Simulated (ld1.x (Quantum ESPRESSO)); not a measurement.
# protactinium: one change to a TM potential, before and after

protactinium (Pa), norm-conserving Troullier–Martins (Kleinman–Bylander form), made with ld1.x (Quantum ESPRESSO) 7.5 (BLYP, scalar-relativistic). Core [Xe] 4f14 5d10 6s2, reference 5f2 6p6 6d1 7s2 7p0. Waves: 6p (bound): rc 2.25 bohr; 6d (bound): rc 2.80 bohr; 5f (bound): rc 2.00 bohr; 7s (bound): rc 3.70 bohr. Local part: the s channel. Core correction: Bessel-smoothed model core inside 0.90 bohr.

Change: wave 7s (bound): rc 3.70 bohr becomes 7s (bound): rc 4.34 bohr.

Cutoffs: the cutoffs (Ry, on a coarse ladder) from which the occupation-weighted sum of valence levels, in a spherical-Bessel basis at the reference potential, stays within 10 and 1 mRy of its value at 400 Ry; they do not see the model core or the augmentation charge, which bear on the density cutoff. Errors are all-electron minus pseudo energies relative to the spin-unpolarised reference configuration.

Question: What does the change do?

Answer: The potential gets neither clearly harder nor softer (70 Ry and 80 Ry → 70 Ry and 80 Ry); of the 7 tests that both files solve, the error grows in 3 and shrinks in 1 by more than 15 % and 0.3 meV (median size 41.5 → 89.4 meV); neither file shows a bound ghost.

| quantity | base | changed |
| --- | --- | --- |
| cutoff, loose | 70 Ry | 70 Ry |
| cutoff, tight | 80 Ry | 80 Ry |
| bound ghosts | none | none |
| error for 5f2 6p6 6d1 7s1 7p0, meV [ΔE 6.50 eV] | -6.7 | -5.8 |
| error for 5f2 6p6 6d1 7s0 7p0, meV [ΔE 18.38 eV] | -30 | -39 |
| error for 5f2 6p6 6d0 7s0 7p0, meV [ΔE 36.23 eV] | -42 | -89 |
| error for 5f1 6p6 6d0 7s0 7p0, meV [ΔE 67.05 eV] | -188 | -355 |
| error for 5f3 6p6 6d1 7s0 7p0, meV [ΔE 8.78 eV] | -429 | -377 |
| error for 5f2 6p6 6d2 7s0 7p0, meV [ΔE 8.00 eV] | -34 | -24 |
| error for 5f2 6p6 6d1 7s0 7p1, meV [ΔE 10.41 eV] | -509 | -497 |

Timing: of two timed runs behind this, the shorter took 2.8 s of wall time and the longer 2.9 s, on one thread (processor not recorded).
